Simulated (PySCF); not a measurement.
SnEt(vinyl)3, C₈H₁₄Sn.
Bonds: Sn1–C2, Sn1–C9, Sn1–C14, Sn1–C19, C2–C3, C9–C10, C14–C15, C19–C20. Hydrogens: H4, H5 on C2; H6, H7, H8 on C3; H11 on C9; H12, H13 on C10; H16 on C14; H17, H18 on C15; H21 on C19; H22, H23 on C20.

Computed by this run: PBE0-D3(BJ)/def2-SVP geometry optimisation, gas phase, def2 core potentials past Kr in PySCF; density fitting, grid level 1; the optimiser is geomeTRIC in internal coordinates, started from a GFN2-xTB structure with every atom displaced at random (about 0.03 Å).

Step 1: E = -14336.8931 eV
```
atom  x, y, z in Å  |  force x, y, z in eV/Å
Sn1    -0.0126   -0.0570   -0.0025   -0.734   0.659   0.191
C2     -0.1063    0.0668    2.1718    0.630  -0.293  -0.450
C3      0.5532   -1.1250    2.8403    1.250   0.361   0.300
H4     -1.1387    0.1546    2.4826   -0.715   0.088   0.053
H5      0.3954    1.0025    2.4512    0.067   0.101   0.054
H6      0.5516   -1.0259    3.9417   -0.204  -0.128  -0.045
H7      0.1166   -2.0889    2.5745   -0.276  -0.235  -0.060
H8      1.6442   -1.1864    2.5840   -0.580   0.004  -0.013
C9      1.9996   -0.0245   -0.7016   -0.066  -0.330  -0.063
C10     2.5828    1.0800   -1.1656   -0.250   0.274  -0.045
H11     2.5209   -0.9913   -0.7380    0.145   0.128  -0.025
H12     2.0595    2.0428   -1.1675   -0.051   0.035   0.023
H13     3.5806    1.1110   -1.5984    0.359  -0.155  -0.026
C14    -1.0943    1.6939   -0.7789    0.527  -0.522   0.251
C15    -1.0045    2.1229   -2.0395    0.003   0.270   0.089
H16    -1.6876    2.2690   -0.0645   -0.233   0.027   0.092
H17    -0.3486    1.6176   -2.7497   -0.041  -0.059  -0.297
H18    -1.5335    3.0254   -2.3950    0.126  -0.230   0.033
C19    -1.0376   -1.8151   -0.6857   -0.014   0.494   0.158
C20    -2.2369   -1.7220   -1.2694    0.891  -0.626  -0.244
H21    -0.5684   -2.7861   -0.5376    0.025  -0.328   0.006
H22    -2.6677   -0.7601   -1.4909   -0.499   0.532  -0.045
H23    -2.7106   -2.6146   -1.6828   -0.361  -0.068   0.064
```

Step 2: E = -14336.9724 eV
```
atom  x, y, z in Å  |  force x, y, z in eV/Å
Sn1    -0.0306   -0.0116    0.0030    0.031  -0.235   0.055
C2     -0.0967    0.0778    2.1600    0.199  -0.142   0.031
C3      0.5634   -1.1216    2.8278   -0.080   0.058   0.156
H4     -1.1516    0.1725    2.4585   -0.050   0.005  -0.013
H5      0.4089    1.0127    2.4524   -0.039   0.010   0.000
H6      0.5320   -1.0528    3.9289   -0.091  -0.029  -0.012
H7      0.0881   -2.0730    2.5402   -0.030   0.007   0.028
H8      1.6251   -1.1984    2.5653    0.187  -0.017  -0.121
C9      1.9923    0.0153   -0.7137   -0.122  -0.082  -0.065
C10     2.6114    1.1095   -1.1664    0.098   0.070   0.007
H11     2.5300   -0.9410   -0.7434    0.073   0.027   0.031
H12     2.1409    2.1010   -1.1932   -0.083  -0.084   0.034
H13     3.6454    1.0792   -1.5360   -0.027  -0.041   0.001
C14    -1.0471    1.6788   -0.7437    0.032   0.186  -0.264
C15    -0.9611    2.0956   -2.0122   -0.337   0.272   0.035
H16    -1.6616    2.2507   -0.0341    0.015   0.066  -0.137
H17    -0.3986    1.6059   -2.8172    0.119  -0.147   0.252
H18    -1.5056    2.9906   -2.3303   -0.053   0.117  -0.098
C19    -1.0533   -1.7629   -0.7048    0.072   0.012   0.008
C20    -2.2471   -1.7550   -1.3078    0.004  -0.214   0.154
H21    -0.5720   -2.7369   -0.5439   -0.018  -0.009   0.002
H22    -2.8264   -0.8486   -1.5120    0.106   0.121  -0.002
H23    -2.7284   -2.6983   -1.5990   -0.008   0.048  -0.083
```

Step 3: E = -14337.0114 eV
```
atom  x, y, z in Å  |  force x, y, z in eV/Å
Sn1    -0.0318   -0.0202    0.0058   -0.057   0.060  -0.069
C2     -0.0827    0.0619    2.1651    0.103  -0.027   0.050
C3      0.5783   -1.1340    2.8389   -0.140  -0.001   0.010
H4     -1.1406    0.1558    2.4600    0.009  -0.004   0.003
H5      0.4179    1.0000    2.4571   -0.041   0.004  -0.002
H6      0.5328   -1.0671    3.9391   -0.020   0.009  -0.007
H7      0.0931   -2.0817    2.5525    0.020   0.005   0.018
H8      1.6403   -1.2154    2.5700    0.107  -0.018  -0.044
C9      1.9892   -0.0022   -0.7127   -0.084  -0.045  -0.039
C10     2.5835    1.1053   -1.1646    0.050   0.055   0.022
H11     2.5505   -0.9450   -0.7310    0.027   0.000   0.033
H12     2.0657    2.0721   -1.1860    0.021  -0.002  -0.021
H13     3.6199    1.1052   -1.5293   -0.050  -0.002  -0.005
C14    -1.0606    1.6978   -0.7698   -0.049   0.108   0.078
C15    -0.9834    2.1174   -2.0370    0.060  -0.270  -0.012
H16    -1.6843    2.2747   -0.0730    0.019  -0.001   0.004
H17    -0.3870    1.5672   -2.7751    0.014   0.110  -0.058
H18    -1.5210    2.9990   -2.4063    0.002   0.019   0.023
C19    -1.0357   -1.7819   -0.6915    0.014  -0.091  -0.030
C20    -2.2228   -1.7352   -1.3045   -0.043   0.046   0.175
H21    -0.5699   -2.7637   -0.5286   -0.008   0.023   0.010
H22    -2.7337   -0.7811   -1.4801   -0.023  -0.013  -0.088
H23    -2.7604   -2.6393   -1.6207    0.068   0.033  -0.053
```

Step 4: E = -14337.0184 eV
```
atom  x, y, z in Å  |  force x, y, z in eV/Å
Sn1    -0.0413   -0.0177    0.0141   -0.073   0.081   0.057
C2     -0.0774    0.0585    2.1773    0.061  -0.031  -0.006
C3      0.5852   -1.1396    2.8447    0.037   0.009  -0.022
H4     -1.1336    0.1500    2.4786    0.002  -0.003  -0.002
H5      0.4206    0.9977    2.4685   -0.016   0.002   0.009
H6      0.5428   -1.0724    3.9448    0.003   0.001  -0.001
H7      0.0991   -2.0873    2.5615    0.005   0.003   0.000
H8      1.6506   -1.2228    2.5682   -0.056  -0.003   0.012
C9      1.9737   -0.0009   -0.7125   -0.031   0.004  -0.031
C10     2.5620    1.1077   -1.1716    0.029  -0.002  -0.020
H11     2.5411   -0.9407   -0.7222    0.014   0.014   0.018
H12     2.0411    2.0721   -1.2028    0.007   0.002  -0.002
H13     3.5937    1.1070   -1.5468   -0.007   0.003   0.007
C14    -1.0700    1.7023   -0.7647    0.100  -0.083   0.028
C15    -0.9724    2.0970   -2.0383   -0.015   0.048  -0.002
H16    -1.6959    2.2894   -0.0793   -0.015  -0.017  -0.034
H17    -0.3521    1.5695   -2.7728   -0.013  -0.023   0.016
H18    -1.5051    2.9796   -2.4152    0.001   0.004  -0.002
C19    -1.0416   -1.7821   -0.6765    0.004   0.043   0.008
C20    -2.2214   -1.7213   -1.3007    0.000  -0.065  -0.077
H21    -0.5802   -2.7649   -0.5106   -0.033   0.014   0.013
H22    -2.7218   -0.7689   -1.5143    0.009   0.002   0.026
H23    -2.7400   -2.6226   -1.6510   -0.013  -0.005   0.004
```

Task: Estimate the geometry and energy of step 5. (The exact step hangs on the optimiser's Hessian estimate; all steps are aligned on step 4, rigid shifts and turns removed.)

Result: E = -14337.0209 eV, largest force 0.099 eV/Å
```
atom  x, y, z in Å  |  force x, y, z in eV/Å
Sn1    -0.0497   -0.0068    0.0209   -0.042   0.006   0.038
C2     -0.0744    0.0607    2.1843    0.020  -0.024  -0.010
C3      0.5881   -1.1412    2.8438    0.018   0.001  -0.015
H4     -1.1296    0.1514    2.4902    0.009  -0.004  -0.004
H5      0.4236    0.9989    2.4784   -0.004   0.000   0.006
H6      0.5493   -1.0783    3.9442    0.009   0.001   0.001
H7      0.0987   -2.0868    2.5591    0.001   0.004  -0.002
H8      1.6511   -1.2267    2.5623   -0.027  -0.001   0.011
C9      1.9640    0.0077   -0.7119    0.015  -0.003  -0.027
C10     2.5643    1.1071   -1.1789   -0.016  -0.011  -0.012
H11     2.5307   -0.9325   -0.7114    0.003  -0.002   0.017
H12     2.0546    2.0769   -1.2225   -0.006   0.001   0.003
H13     3.5968    1.0919   -1.5506   -0.001   0.001   0.006
C14    -1.0681    1.7083   -0.7592    0.010   0.011   0.004
C15    -0.9710    2.1017   -2.0330    0.011   0.035  -0.011
H16    -1.6968    2.2966   -0.0782   -0.017  -0.001  -0.010
H17    -0.3508    1.5691   -2.7637   -0.010  -0.009  -0.005
H18    -1.4998    2.9859   -2.4123    0.001  -0.013   0.004
C19    -1.0525   -1.7717   -0.6718    0.013  -0.035   0.010
C20    -2.2247   -1.7357   -1.3124    0.024   0.061  -0.075
H21    -0.5893   -2.7511   -0.4935    0.004  -0.001   0.030
H22    -2.7304   -0.7896   -1.5420   -0.012  -0.015   0.018
H23    -2.7268   -2.6461   -1.6635   -0.004  -0.002   0.022
```

The energy changes by -0.0024 eV. The first-order estimate −F·Δx gives -0.0049 eV and the mean of the old and new forces, exact on a quadratic surface, -0.0025 eV. The step makes an angle of 76° with the force vector and moves no atom by more than 0.036 Å.

The cost below is that of the whole optimisation. On Arm Neoverse V1, one thread (shared host), this took 6.1 min wall and 1.0 GiB of memory at its peak.
